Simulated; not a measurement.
[closo-3-(CCH)B8H7]2- (C₂H₈B₈²⁻). Charge -2, multiplicity 1. Geometry PBE-D4/def2-SVPD, basis def2-TZVPD.

| atom | x (Å) | y (Å) | z (Å) |
| --- | --- | --- | --- |
| B1 | -1.2165 | 0.9174 | 0.3267 |
| B2 | -0.4875 | 0.0240 | 1.4795 |
| B3 | 1.1334 | -0.2909 | -0.9427 |
| B4 | 1.6546 | 1.0706 | -0.2172 |
| B5 | -0.4040 | -0.6177 | -0.2234 |
| B6 | 0.4090 | 1.4925 | 0.8977 |
| B7 | -0.0205 | 1.1244 | -0.9055 |
| B8 | 1.1108 | -0.2621 | 0.8832 |
| H9 | -2.3467 | 1.3809 | 0.2444 |
| H10 | -0.8866 | -0.4084 | 2.5532 |
| H11 | 1.6303 | -0.9995 | -1.8062 |
| H12 | 2.6891 | 1.7074 | -0.3779 |
| C13 | -1.1909 | -1.8662 | -0.6926 |
| C14 | -1.8185 | -2.8683 | -1.0701 |
| H15 | -2.3634 | -3.7393 | -1.4000 |
| H16 | 0.5441 | 2.4995 | 1.5927 |
| H17 | -0.3190 | 1.7668 | -1.9113 |
| H18 | 1.8822 | -0.9311 | 1.5694 |

| run | HOMO (eV) | LUMO (eV) |
| --- | --- | --- |
| A | 3.77 | 5.18 |
| B | 3.62 | 5.80 |
| C | 2.81 | 5.63 |
| D | 3.70 | 5.26 |
| E | 3.52 | 5.31 |
| F | 2.74 | 5.95 |

A multiply charged anion in the gas phase is held together partly by the finite basis.

Question: The runs used LDA (SPW92), PBE, PBE0, r2SCAN, r2SCAN0, revPBE. Estimate which is which.

Answer: A revPBE (0 % exact exchange); B r2SCAN (0 % exact exchange); C PBE0 (25 % exact exchange); D PBE (0 % exact exchange); E LDA (SPW92) (0 % exact exchange); F r2SCAN0 (25 % exact exchange). Exact exchange lowers occupied and raises empty levels; among semilocal functionals meta-GGAs tend to open the gap a little, and such runs are hard to tell apart. The gap grows from 1.41 eV (revPBE) to 3.20 eV (r2SCAN0). At revPBE-D4/def2-TZVPD, r2SCAN-D4/def2-TZVPD, PBE0-D4/def2-TZVPD, PBE-D4/def2-TZVPD and others the highest occupied level of the charge -2 singlet lies above zero (up to 3.77 eV). The electron is either unbound and held by the finite basis, or the level is raised by self-interaction error.

Timing: 6 timed runs behind this (inputs of 18 atoms) took 11 to 39 s of wall time each (median 24 s), on 4 threads of Arm Neoverse N1. Among them: revPBE-D4/def2-TZVPD single point, 17 s; PBE-D4/def2-TZVPD single point, 18 s; PBE0-D4/def2-TZVPD single point, 30 s; r2SCAN-D4/def2-TZVPD single point, 33 s. Launch command: `dft run in.yaml --threads 4 --pin off --events-out ev --progress --plain --max-ram 8704MiB`. Each time covers all that its run computed. The hosts were shared, and the program was a development build.
